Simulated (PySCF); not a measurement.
# A series of derivatives of N#C[SiH2]CCN[SiH3]

Parent skeleton `[N:1]#[C:2][SiH2:3][CH2:4][CH2:5][NH:6][SiH3:7]`; one hydrogen on atom 7 is replaced by X. Hydrogens on one atom are averaged.

All values are calculated (PySCF 2.14.0 with density-fitted response routines): geometry: GFN2-xTB, NMR shieldings at PBE0/pcSseg-1/GIAO. One averaged value for each set of equivalent atoms, single conformer, relativity neglected, no solvent.

References, each an isolated molecule treated in the same way: $^{15}$N (σ = 267.73 ppm) vs NH3; $^{13}$C (σ = 186.93 ppm) and $^{29}$Si (σ = 349.16 ppm) and $^{1}$H (σ = 31.72 ppm) vs TMS.

Parent (X = H): N1 368.6, C2 123.2, Si3 -71.0, C4 17.4, C5 44.5, N6 25.8, Si7 -59.8, H(Si3) 4.47, H(C4) 1.21 ppm. Effects are Δδ = δ(X) − δ(H), positive for deshielding.

Question: Order these by the shift of H(C4), most shielded first.
A. X = NH2
B. X = ethynyl
C. X = OH
D. X = SH

Answer: D (-0.03 ppm), C (+0.10 ppm), A (+0.32 ppm), B (+0.59 ppm).

Question: Order these by the shift of N1, most shielded first.
A. X = SH
B. X = OH
C. X = F

Answer: B (-8.1 ppm), A (-4.7 ppm), C (-2.0 ppm).

Experimental scales use liquid or dissolved standards, which lie at an offset from isolated NH3 (liquid NH3: subtract about 20 ppm). Unscaled 15N shifts of sp2 nitrogen come out 20 to 40 ppm too high even then.

Time and hardware: 9 timed runs behind this (PBE0/pcSseg-1 NMR shielding; inputs of 17 to 22 atoms) took 34 to 61 s of wall time each (median 41 s), on one thread of Arm Neoverse V2. The hosts were shared with other jobs, which can slow a run.
